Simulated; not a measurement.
Question: Predict a relaxed structure of trans-[Co(NCS)2(acac)2]- (C₁₂H₁₄CoN₂O₄S₂⁻), charge -1, singlet, at PBE-D4/def2-SVP.

Answer: 
| atom | x (Å) | y (Å) | z (Å) |
| --- | --- | --- | --- |
| C1 | 2.181 | 0.305 | 2.144 |
| C2 | -2.175 | -0.287 | -2.143 |
| C3 | -1.216 | -2.062 | 1.497 |
| C4 | -2.207 | -2.461 | 2.572 |
| C5 | -0.456 | -3.055 | 0.842 |
| C6 | 0.491 | -2.776 | -0.168 |
| C7 | 1.253 | -3.912 | -0.820 |
| C8 | 1.217 | 2.059 | -1.495 |
| C9 | 2.215 | 2.458 | -2.564 |
| C10 | 0.454 | 3.052 | -0.843 |
| C11 | -0.491 | 2.772 | 0.169 |
| C12 | -1.264 | 3.907 | 0.810 |
| Co13 | 0.002 | -0.001 | 0.003 |
| N14 | 1.341 | 0.150 | 1.313 |
| N15 | -1.336 | -0.153 | -1.307 |
| O16 | -1.160 | -0.808 | 1.284 |
| O17 | 0.792 | -1.624 | -0.619 |
| O18 | 1.164 | 0.805 | -1.278 |
| O19 | -0.788 | 1.620 | 0.624 |
| S20 | 3.332 | 0.502 | 3.280 |
| S21 | -3.325 | -0.460 | -3.284 |
| H22 | -2.249 | -3.556 | 2.723 |
| H23 | -1.928 | -1.968 | 3.526 |
| H24 | -3.214 | -2.087 | 2.296 |
| H25 | -0.612 | -4.103 | 1.131 |
| H26 | 0.980 | -4.899 | -0.403 |
| H27 | 2.341 | -3.743 | -0.689 |
| H28 | 1.053 | -3.905 | -1.911 |
| H29 | 2.239 | 3.551 | -2.733 |
| H30 | 3.225 | 2.108 | -2.268 |
| H31 | 1.958 | 1.944 | -3.512 |
| H32 | 0.606 | 4.099 | -1.135 |
| H33 | -0.972 | 4.896 | 0.412 |
| H34 | -1.100 | 3.885 | 1.906 |
| H35 | -2.349 | 3.749 | 0.642 |
The metal has 6 neighbours: N 1.88 Å, N 1.88 Å, O 1.91 Å, O 1.91 Å, O 1.91 Å, O 1.91 Å. This is one stationary point.

The restricted singlet is unstable towards broken spin symmetry in Hartree–Fock (as tested in another run); at PBE-D4/def2-SVP this wasn't settled.

The PBE-D4/def2-SVP relaxation behind this (35 atoms in its input) needed 28 s on one NVIDIA H100 GPU, with 2 threads of AMD EPYC 7R13. The command was `dft run in.yaml --threads 2 --pin off --events-out ev --progress --plain --max-ram 20480MiB --backend cuda --devices 0, --max-vram 18GiB`. The host and GPU were shared, so the time is rough. The program was a development build.
